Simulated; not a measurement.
Species: Ds. Configuration: [Rn] 5f14 6d9 7s1 (a chosen configuration; the ground configuration is not known). All-electron calculation, scalar-relativistic Kohn-Sham, LDA (Slater exchange, Perdew-Wang correlation), spin-unpolarised, spherical densities, finite nucleus; Fermi nuclear charge, rms radius 6.05 fm (estimated from 0.836 A^(1/3) + 0.57 fm). Program: a radial shooting solver on a logarithmic mesh with Libxc functionals.

Normalised radial functions P(r) = r R(r), r in bohr:

```
   r/bohr * 5p, o 6s, + 5f (the largest magnitude, 1.49, reaches the edge; | marks zero, & curves that meet)
 0.001371                             &  o
  0.00218                             +* o
 0.003496                             +* o
 0.005604                             +  &
 0.008913                             +o   *
  0.01429                           o +       *
  0.02273                        o    +        *
  0.03644                          o  |+    *
  0.05841                       *     |  +o
   0.0929                 *           |     o+
   0.1489                       o     |     *      +
   0.2388                         o   |        +      *
   0.3798            *       +        |            o
   0.6088  *   +               o      |
   0.9683       o     +        *      |
    1.552                     o  +    *
    2.489                            &*
    3.958                             &
    6.346                             &
```

5p: eigenvalue -446.97 eV, 3 radial nodes at r = 0.0467, 0.133, 0.309 bohr, <r> = 0.542 bohr, 90 % of the charge inside 0.767 bohr. 6s: eigenvalue -118.52 eV, 5 radial nodes at r = 0.0106, 0.0463, 0.121, 0.262, 0.546 bohr, <r> = 0.974 bohr, 90 % of the charge inside 1.37 bohr. 5f: eigenvalue -55.859 eV, 1 radial node at r = 0.310 bohr, <r> = 0.752 bohr, 90 % of the charge inside 1.14 bohr.

Cost: the calculation behind this took 0.21 s on one thread (processor not recorded).
